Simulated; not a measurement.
The gradient vanishes at this geometry of [Si(OH)4]+ (point group Cs).

```xyz
9

O      1.2447     0.9450    -0.5006
Si     0.0241    -0.0617     0.0066
O     -0.8061    -0.7108    -1.2040
O     -0.8759     0.9853     0.9309
O      0.6950    -1.1488     1.0312
H      1.3250     1.2406    -1.4331
H     -0.9295    -1.6622    -1.3632
H     -1.7636     1.2979     0.6519
H      1.2271    -0.8853     1.8088
```
Charge +1, spin multiplicity 2.

Task: A frequency calculation with PBE/def2-TZVP, unrestricted as run follows. What does it show?

Result: First-order saddle, 125i cm⁻¹. Vibrational wavenumbers (cm⁻¹): 125i, 166, 187, 195, 284, 286 (the lowest ones). The lowest imaginary mode moves mainly H7, H9. Stepping along it and relaxing lowers the energy by 2.73 kJ/mol: the bonds are kept (that point against this one: another conformation, H–O–Si–O torsions 8/55/56/67° against 0/11/54/110°), and the point group is then C2 (minimum). At the final point <S²> = 0.75.
